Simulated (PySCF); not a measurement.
Mean harmonic wavenumber (cm⁻¹) of eight boron compounds: PBE-D3(BJ) beside PBE0-D3(BJ), computed with PySCF for isolated molecules in the bases named; differences from unrounded values. The eight are the first of their class met in an unordered collection, after screening for sound electronic states; none was chosen by its value. Each level has its own optimised geometry.

```
molecule                                                                                                                             basis  PBE0-D3(BJ)  PBE-D3(BJ)  difference
--------------------------------------------------------------------------------------------------------------------------------  --------  -----------  ----------  ----------
B(H)2(OH)(HNMe2) (C₂H₁₀BNO), SMILES BO.CNC (of its parts, which are bonded in the computed structure), neutral, multiplicity 1    def2-SVP         1501        1451         -50
B(Cl)(Me)2(OH2) (C₂H₈BClO), SMILES CB(C)Cl.O (of its parts, which are bonded in the computed structure), neutral, multiplicity 1  def2-SVP         1400        1353         -47
B(CCH)3 (C₆H₃B), SMILES C#CB(C#C)C#C                                                                                              def2-SVP         1131        1092         -39
B(All)(F)(H) (C3H6BF), SMILES C=CCBF                                                                                              def2-SVP         1387        1343         -45
C₂H₆BFS, SMILES S(C)B(F)C                                                                                                         def2-SVP         1347        1304         -42
B(Cl)(Me)(SMe) (C2H6BClS), SMILES CSB(C)Cl                                                                                        def2-SVP         1322        1281         -41
B(H)(Et)(vinyl) (C₄H₉B), SMILES C=CBCC                                                                                            def2-SVP         1467        1421         -46
BBrH4N2, SMILES NB(N)Br                                                                                                           def2-SVP         1429        1379         -50
```

PBE-D3(BJ) lies below PBE0-D3(BJ) in 8 and above it in 0 of the eight; the mean signed difference is -45 and the largest -50 cm⁻¹.
